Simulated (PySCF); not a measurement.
**Spinor energies of Am⁵⁷⁺ (americium, charge +57)**

Start: [Kr] 4d2; 4d3/2 filled at m_j = +1/2, +3/2. Calculated with PySCF 2.14 in an uncontracted even-tempered set (16 s from 9.6 bohr⁻², ratio 2.8; 14 p from 12 bohr⁻², ratio 2.8; 9 d from 12 bohr⁻², ratio 2.8; 3 f from 45 bohr⁻², ratio 3): generalised Hartree-Fock with the X2C-1e Hamiltonian and a Gaussian nucleus; one run each with spin-orbit coupling (SO) switched off, then screened by Boettger's factors.

```json
{"spinor shell": "1s1/2", "electrons": "2", "ε, spin-free (eV)": "-129026.0", "ε, screened SO (eV)": "-128924.6", "weight of nominal j (screened SO)": "1.000", "rms radius, screened SO (bohr)": "0.0145"}
{"spinor shell": "2s1/2", "electrons": "2", "ε, spin-free (eV)": "-27212.0", "ε, screened SO (eV)": "-27177.3", "weight of nominal j (screened SO)": "1.000", "rms radius, screened SO (bohr)": "0.0589"}
{"spinor shell": "2p1/2", "electrons": "2", "ε, spin-free (eV)": "-22993.9", "ε, screened SO (eV)": "-26333.1", "weight of nominal j (screened SO)": "1.000", "rms radius, screened SO (bohr)": "0.0492"}
{"spinor shell": "2p3/2", "electrons": "4", "ε, spin-free (eV)": "-22993.9", "ε, screened SO (eV)": "-21829.6", "weight of nominal j (screened SO)": "1.000", "rms radius, screened SO (bohr)": "0.0591"}
{"spinor shell": "3s1/2", "electrons": "2", "ε, spin-free (eV)": "-9302.9", "ε, screened SO (eV)": "-9289.7", "weight of nominal j (screened SO)": "1.000", "rms radius, screened SO (bohr)": "0.149"}
{"spinor shell": "3p1/2", "electrons": "2", "ε, spin-free (eV)": "-8113.4", "ε, screened SO (eV)": "-8916.0", "weight of nominal j (screened SO)": "1.000", "rms radius, screened SO (bohr)": "0.141"}
{"spinor shell": "3p3/2", "electrons": "4", "ε, spin-free (eV)": "-8113.4", "ε, screened SO (eV)": "-7820.7", "weight of nominal j (screened SO)": "1.000", "rms radius, screened SO (bohr)": "0.160"}
{"spinor shell": "3d3/2", "electrons": "4", "ε, spin-free (eV)": "-7129.6", "ε, screened SO (eV)": "-7257.8", "weight of nominal j (screened SO)": "1.000", "rms radius, screened SO (bohr)": "0.138"}
{"spinor shell": "3d5/2", "electrons": "6", "ε, spin-free (eV)": "-7129.6", "ε, screened SO (eV)": "-7033.1", "weight of nominal j (screened SO)": "1.000", "rms radius, screened SO (bohr)": "0.142"}
{"spinor shell": "4s1/2", "electrons": "2", "ε, spin-free (eV)": "-4321.6", "ε, screened SO (eV)": "-4316.6", "weight of nominal j (screened SO)": "1.000", "rms radius, screened SO (bohr)": "0.312"}
{"spinor shell": "4p1/2", "electrons": "2", "ε, spin-free (eV)": "-3888.3", "ε, screened SO (eV)": "-4160.8", "weight of nominal j (screened SO)": "1.000", "rms radius, screened SO (bohr)": "0.304"}
{"spinor shell": "4d3/2", "electrons": "2", "ε, spin-free (eV)": "-3525.1", "ε, screened SO (eV)": "-3564.8", "weight of nominal j (screened SO)": "1.000", "rms radius, screened SO (bohr)": "0.315"}
```

Where does 4p3/2 lie, and what is the 4p spin-orbit splitting (screened SO)?

At -3787.2 eV, 373.61 eV above 4p1/2.

```json
{"quantity": "E (hartree)", "spin-free": "-27795.71396", "screened SO": "-27905.42599"}
{"quantity": "M_J", "spin-free": "2", "screened SO": "2"}
{"quantity": "⟨J²⟩", "spin-free": "8.001", "screened SO": "6.003"}
{"quantity": "⟨L²⟩", "spin-free": "12.000", "screened SO": "10.229"}
{"quantity": "⟨S²⟩", "spin-free": "2.000", "screened SO": "1.720"}
```

Each row is a mean over spinors that exchange with the open shell spreads.

Breit and QED terms are absent; they matter most for the inner s and p1/2 levels.

Densities and radii are taken from the X2C orbitals without a picture-change correction, which distorts them close to the nucleus.

Without spin-orbit coupling the j labels of p, d and f shells carry no meaning; the spin-free column gives the mean over the occupied spinors of each nl shell, and its ⟨J²⟩ belongs to a mixture of degenerate components.

Timing: of two timed runs behind this, the shorter took 8.9 s of wall time and the longer 23 s, on one thread of Arm Neoverse N1. The hosts were shared, so the times are rough. Work shared with other runs, such as the integrals, isn't counted.
